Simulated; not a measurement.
Values are calculated unless marked as measured or tabulated.
Neutral darmstadtium, configuration [Rn] 5f14 6d9 7s1 (a chosen configuration; the ground configuration is not known).

Level of theory: Dirac Kohn-Sham, LDA (Slater exchange, Perdew-Wang correlation), spin-unpolarised, spherical densities, point nucleus; open shells fill j = l - 1/2 first (a radial shooting solver on a logarithmic mesh with Libxc functionals).

Energy parts (eV):
part                       energy
total                 -1229203.16
kinetic                1755442.68
electron-nucleus      -3407571.25
Hartree                 440822.13
exchange-correlation    -17896.72

Orbitals (lengths in bohr, moments of r in powers of bohr; r(90%) holds 90 % of the orbital's charge):
orbital,occ.,eigenvalue (eV),<1/r>,r(90%),<r^4>,small-component weight
1s1/2,2,-183353.6,182.6,0.0192,6.865e-08,1.99e-01
2s1/2,2,-36925.32,48.45,0.0670,8.358e-06,4.89e-02
2p1/2,2,-35748.06,48.08,0.0568,4.466e-06,4.90e-02
2p3/2,4,-25925.69,28.13,0.0743,0.00001275,3.74e-02
3s1/2,2,-9827.463,16.94,0.164,0.0003018,1.71e-02
3p1/2,2,-9305.492,16.75,0.156,0.0002472,1.70e-02
3p3/2,4,-6939.445,11.43,0.188,0.0005266,1.36e-02
3d3/2,4,-6198.664,11.33,0.167,0.0003179,1.35e-02
3d5/2,6,-5787.164,10.53,0.175,0.0003856,1.28e-02
4s1/2,2,-2769.202,7.184,0.339,0.005711,6.62e-03
4p1/2,2,-2525.317,7.038,0.338,0.005578,6.50e-03
4p3/2,4,-1856.162,5.225,0.397,0.01072,5.16e-03
4d3/2,4,-1498.375,5.059,0.394,0.01023,4.94e-03
4d5/2,6,-1388.859,4.770,0.410,0.01198,4.66e-03
4f5/2,6,-918.2915,4.555,0.393,0.009974,4.31e-03
4f7/2,8,-886.3196,4.448,0.400,0.01074,4.20e-03
5s1/2,2,-699.8002,3.305,0.660,0.08414,2.48e-03
5p1/2,2,-594.0043,3.178,0.679,0.09350,2.36e-03
5p3/2,4,-404.5981,2.473,0.800,0.1803,1.82e-03
5d3/2,4,-256.8776,2.267,0.866,0.2447,1.58e-03
5d5/2,6,-229.9802,2.146,0.903,0.2907,1.47e-03
5f5/2,6,-57.7531,1.751,1.13,0.7273,1.02e-03
5f7/2,8,-52.3903,1.704,1.16,0.8111,9.81e-04
6s1/2,2,-118.6085,1.440,1.37,1.578,7.04e-04
6p1/2,2,-82.3090,1.316,1.50,2.212,6.04e-04
6p3/2,4,-45.3973,1.010,1.87,5.346,3.99e-04
6d3/2,4,-7.4348,0.7112,2.84,30.39,1.99e-04
6d5/2,5,-5.0212,0.6442,3.20,49.54,1.63e-04
7s1/2,1,-8.3803,0.4855,3.89,100.1,8.99e-05

The highest occupied level is 6d5/2 at -5.021 eV. Summed over all electrons, <r^2> = 79.87 bohr^2, which gives a Langevin (diamagnetic) susceptibility term of -63.3 x 10^-6 cm^3/mol. The density falls to 0.001 e/bohr^3 at r = 4.45 bohr.

Run on one thread of a shared host, so times are rough (Arm Neoverse N1): 0.31 s of CPU time, 0.31 s wall, 15 iterations on 2728 mesh points.
